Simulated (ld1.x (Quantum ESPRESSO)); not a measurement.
**Cutoff test, Pu (Z = 94), TM**

| Quantity | Value |
| --- | --- |
| Element | plutonium (Pu) |
| Generator | ld1.x (Quantum ESPRESSO) 7.5 |
| Type | norm-conserving Troullier–Martins (Kleinman–Bylander form) |
| Functional | PBE |
| Relativity | scalar-relativistic |
| Frozen core | [Xe] 4f14 5d10 |
| Valence charge | 16 |
| Reference configuration | 5f5 6s2 6p6 6d1 7s2 7p0 |
| Partial waves | 6s (bound): rc 2.35 bohr; 6p (bound): rc 2.85 bohr; 6d (bound): rc 2.65 bohr; 5f (bound): rc 1.55 bohr |
| Local potential | all-electron potential smoothed inside 2.55 bohr (lloc = -1) |
| Core correction | a·sin(br)/r model core inside 1.50 bohr |

Occupied shells without a wave of their own: 7s. They enter only through the test configuration that unscreens the potential, and ld1.x also counts them in the model core charge.

The pseudo-atom Hamiltonian at the reference potential is diagonalised in spherical Bessel functions j_l(qr) that vanish at 20 bohr, with q² up to the cutoff. All-electron valence levels (Ry): 6s -3.8223, 7s -0.3216, 6p -1.8143, 7p -0.0828, 6d -0.1607, 5f -0.3787.

Question: How do the lowest levels (Ry) of each channel move with the cutoff, and are there ghosts?

Answer:

| cutoff (Ry) | s #1 | s #2 | s #3 | p #1 | p #2 | p #3 | d #1 | d #2 | f #1 | f #2 | Σ f·Δε (mRy) |
| --- | --- | --- | --- | --- | --- | --- | --- | --- | --- | --- | --- |
| 8 | -3.7545 | -0.2551 | 0.0083 | -1.7954 | -0.0800 | 0.0510 | -0.1539 | 0.0503 | 0.0949 | 0.2033 | 2672.9 |
| 12 | -3.8004 | -0.2717 | 0.0056 | -1.8137 | -0.0817 | 0.0504 | -0.1604 | 0.0498 | 0.0949 | 0.2030 | 2430.9 |
| 18 | -3.8195 | -0.2788 | 0.0045 | -1.8141 | -0.0817 | 0.0504 | -0.1606 | 0.0498 | 0.0949 | 0.2028 | 2376.1 |
| 30 | -3.8212 | -0.2791 | 0.0045 | -1.8143 | -0.0817 | 0.0504 | -0.1607 | 0.0498 | 0.0948 | 0.2020 | 2370.3 |
| 40 | -3.8222 | -0.2793 | 0.0044 | -1.8143 | -0.0817 | 0.0504 | -0.1607 | 0.0498 | 0.0946 | 0.1998 | 2367.0 |
| 50 | -3.8223 | -0.2793 | 0.0044 | -1.8143 | -0.0817 | 0.0504 | -0.1607 | 0.0498 | 0.0921 | 0.1311 | 2354.1 |
| 60 | -3.8223 | -0.2793 | 0.0044 | -1.8143 | -0.0817 | 0.0504 | -0.1607 | 0.0498 | -0.0985 | 0.0956 | 1401.2 |
| 80 | -3.8223 | -0.2793 | 0.0044 | -1.8143 | -0.0817 | 0.0504 | -0.1607 | 0.0498 | -0.3358 | 0.0953 | 214.7 |
| 110 | -3.8223 | -0.2793 | 0.0044 | -1.8143 | -0.0817 | 0.0504 | -0.1607 | 0.0498 | -0.3778 | 0.0952 | 4.8 |
| 140 | -3.8223 | -0.2793 | 0.0044 | -1.8143 | -0.0817 | 0.0504 | -0.1607 | 0.0498 | -0.3786 | 0.0952 | 0.4 |
| 180 | -3.8223 | -0.2793 | 0.0044 | -1.8143 | -0.0817 | 0.0504 | -0.1607 | 0.0498 | -0.3787 | 0.0952 | 0.2 |
| 400 | -3.8223 | -0.2793 | 0.0044 | -1.8143 | -0.0817 | 0.0504 | -0.1607 | 0.0498 | -0.3787 | 0.0952 | 0.0 |

Result: no extra level below or beside the all-electron valence levels (s, p, d, f tested); 10 mRy is reached at 110 Ry and 1 mRy at 140 Ry.

The potential misses its own reference levels by up to 0.6 eV. ld1.x takes every shell without a wave as core, so the model core holds the 7s electrons as well and exchange and correlation see them twice. This cancels in the reference configuration, but the file is broken for other ones, and its errors say nothing about a proper core correction. Its largest configuration-test error is +1736 meV.

Time and hardware: the calculation behind this needed 2.9 s of wall time on one thread (processor not recorded).
